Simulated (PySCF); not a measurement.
Ge(H)(OH)(OEt)2, SMILES CC[O][GeH]([OH])[O]CC (C4H12GeO3) (GFN2-xTB optimised geometry):

```
20

Ge     0.187     0.872     0.000
O      1.917     0.872     0.000
O     -0.390    -0.017    -1.393
C      0.144     0.023    -2.703
C      0.007     1.390    -3.354
O     -0.237     0.023     1.460
C     -1.521    -0.334     1.940
C     -2.193    -1.393     1.083
H     -0.342     2.285     0.000
H      2.316     0.649     0.839
H     -0.422    -0.726    -3.268
H      1.198    -0.271    -2.685
H      0.354     1.348    -4.383
H     -1.032     1.710    -3.338
H      0.607     2.114    -2.804
H     -2.159     0.554     2.004
H     -1.352    -0.713     2.955
H     -2.316    -1.015     0.071
H     -1.573    -2.285     1.043
H     -3.164    -1.647     1.499
```

Method: B3LYP/def2-SVP (PySCF 2.14.0).

Task: What are the frontier orbital energies and the dipole moment?

Result: HOMO-2 -7.94 eV, HOMO-1 -7.58 eV, HOMO -7.48 eV, LUMO 0.97 eV, LUMO+1 1.16 eV; dipole moment 0.71 D.

On the same geometry PySCF with PBE/def2-SVP gives HOMO-2 -6.58 eV, HOMO-1 -6.25 eV, HOMO -6.14 eV, LUMO 0.28 eV, LUMO+1 0.49 eV; dipole moment 0.61 D.

Meta-Löwdin charges at B3LYP/def2-SVP: Ge1 1.21, O2 -0.69, O3 -0.60, C4 0.06, C5 -0.29, O6 -0.60, C7 0.06, C8 -0.29, H9 -0.12, H10 0.33, H11 0.10, H12 0.09, H13 0.10, H14 0.10, H15 0.09, H16 0.07, H17 0.10, H18 0.10, H19 0.10, H20 0.09.
